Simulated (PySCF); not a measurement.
Intended: HNP, charge +1, singlet, geometry from GFN2-xTB, PBE0/6-31G* (PySCF).

Input for PySCF:
```python
from pyscf import gto, scf, dft

mol = gto.Mole()
mol.atom = '''
    N    -0.00000000   -0.00000000   -0.90423766
    P     0.00000000    0.00000000    0.54908364
    H    -0.00000000   -0.00000000   -1.90659095
'''
mol.basis = '6-31g*'
mol.charge = 1
mol.verbose = 4
mol.build()

mf = dft.RKS(mol)
mf = mf.define_xc_('0.25*HF + 0.75*PBE, PBE', xctype='GGA')
mf.kernel()
```

Output, abridged:

```
PySCF version 2.14.0

[INPUT] verbose = 4
[INPUT] num. atoms = 3
[INPUT] num. electrons = 22
[INPUT] charge = 1
[INPUT] spin (= nelec alpha-beta = 2S) = 0
[INPUT] symmetry False subgroup None
[INPUT] Mole.unit = angstrom
[INPUT] Symbol           X                Y                Z      unit          X                Y                Z       unit  Magmom
[INPUT]  1 N      0.000000000000   0.000000000000  -0.904237660000 AA    0.000000000000   0.000000000000  -1.708761528918 Bohr   0.0
[INPUT]  2 P      0.000000000000   0.000000000000   0.549083640000 AA    0.000000000000   0.000000000000   1.037617699079 Bohr   0.0
[INPUT]  3 H      0.000000000000   0.000000000000  -1.906590950000 AA    0.000000000000   0.000000000000  -3.602934727074 Bohr   0.0

nuclear repulsion = 45.1600739080023
number of shells = 16
number of NR pGTOs = 82
number of NR cGTOs = 34
basis = 6-31g*
ecp = {}

******** <class 'pyscf.dft.rks.RKS'> ********
method = RKS
initial guess = minao
damping factor = 0
level_shift factor = 0
DIIS = <class 'pyscf.scf.diis.CDIIS'>
diis_start_cycle = 1
diis_space = 8
diis_damp = 0
SCF conv_tol = 1e-09
SCF conv_tol_grad = None
SCF max_cycles = 50
direct_scf = True
direct_scf_tol = 1e-13
XC library pyscf.dft.libxc version 7.1.2
    S. Lehtola, C. Steigemann, M. J. T. Oliveira, and M. A. L. Marques,  SoftwareX 7, 1–5 (2018)
XC functionals = LDA,VWN
    P. A. M. Dirac,  Math. Proc. Cambridge Philos. Soc. 26, 376 (1930)
    F. Bloch,  Z. Phys. 57, 545 (1929)
    S. H. Vosko, L. Wilk, and M. Nusair,  Can. J. Phys. 58, 1200 (1980)
radial grids:
    Treutler-Ahlrichs [JCP 102, 346 (1995); DOI:10.1063/1.469408] (M4) radial grids

becke partition: Becke, JCP 88, 2547 (1988); DOI:10.1063/1.454033
pruning grids: <function nwchem_prune>
grids dens level: 3
symmetrized grids: False
atomic radii adjust function: <function treutler_atomic_radii_adjust>
small_rho_cutoff = 0
Set gradient conv threshold to 3.16228e-05
Initial guess from minao.
tot grids = 42896
init E= -389.268416402016
  HOMO = -0.242991265144265  LUMO = -0.0272931299253809  gap/eV = 5.86945
cycle= 1 E= -388.832685652933  delta_E= 0.436  |g|=  0.3  |ddm|= 2.01
  HOMO = -0.574337686794092  LUMO = -0.366317159569692  gap/eV = 5.66053
cycle= 2 E= -388.850896772774  delta_E= -0.0182  |g|= 0.177  |ddm|= 0.902
  HOMO = -0.536568288323345  LUMO = -0.318892957510895  gap/eV = 5.92325
cycle= 3 E= -388.854614090192  delta_E= -0.00372  |g|= 0.158  |ddm|= 0.395
  HOMO = -0.528254147040757  LUMO = -0.317504887707903  gap/eV = 5.73478
cycle= 4 E= -388.861168310729  delta_E= -0.00655  |g|= 0.0428  |ddm|= 0.137
  HOMO = -0.531362338314599  LUMO = -0.318969433118242  gap/eV = 5.77951
cycle= 5 E= -388.861559131196  delta_E= -0.000391  |g|= 0.00262  |ddm|= 0.0272
  HOMO = -0.530574782432237  LUMO = -0.318524104203141  gap/eV = 5.77019
cycle= 6 E= -388.861560623642  delta_E= -1.49e-06  |g|= 0.00142  |ddm|= 0.00423
  HOMO = -0.5306464325926  LUMO = -0.318503500117857  gap/eV = 5.77270
cycle= 7 E= -388.861561255128  delta_E= -6.31e-07  |g|= 0.000111  |ddm|= 0.00135
  HOMO = -0.530653099923663  LUMO = -0.318505341835572  gap/eV = 5.77283
cycle= 8 E= -388.861561258511  delta_E= -3.38e-09  |g|= 3.59e-06  |ddm|= 8.65e-05
  HOMO = -0.530653224542427  LUMO = -0.318505561461948  gap/eV = 5.77283
cycle= 9 E= -388.861561258515  delta_E= -4.43e-12  |g|= 3.98e-07  |ddm|= 4.03e-06
  HOMO = -0.530653284369885  LUMO = -0.318505557401362  gap/eV = 5.77283
Extra cycle  E= -388.861561258514  delta_E= 5.12e-13  |g|= 1.65e-06  |ddm|= 1.46e-06
converged SCF energy = -388.861561258514
```

**Question.** Why isn't this the intended calculation, and what should change?

**Answer.** The hybrid was given through define_xc_ with an HF term. The run ends without an error, but the exact-exchange term is dropped: -388.86156 Eh against -396.15533 Eh for the correct input. Mend: mf.xc = 'pbe0'.
```diff
 mf = dft.RKS(mol)
-mf = mf.define_xc_('0.25*HF + 0.75*PBE, PBE', xctype='GGA')
+mf.xc = 'pbe0'
 mf.kernel()
```
